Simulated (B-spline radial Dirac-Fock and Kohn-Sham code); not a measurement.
## Relativistic shifts of the levels of Pa⁷⁶⁺

System: Pa⁷⁶⁺, configuration [Ne] 3s2 3p3.

Both columns are ΔSCF binding energies of the configuration average from an atomic code on a B-spline grid: non-relativistic Hartree-Fock with a point nucleus, and Dirac-Fock with a finite nucleus and the Coulomb interaction alone, averaged over the two j levels with weights 2j+1.

```csv
shell,Hartree-Fock (eV),Dirac-Fock (eV),shift (eV),shift (%)
1s,105656.8,120451.8,+14795.05,+14.00
2s,23737.9,28026.4,+4288.51,+18.07
3s,9876.9,11216.6,+1339.70,+13.56
3p,9691.9,10298.5,+606.61,+6.26
```

Relativity binds 1s, 2s, 3s, 3p more strongly, among those listed most of all 2s in relative terms.

Values without a named source are computed, but for edge energies of neutral atoms, which are taken from tables.
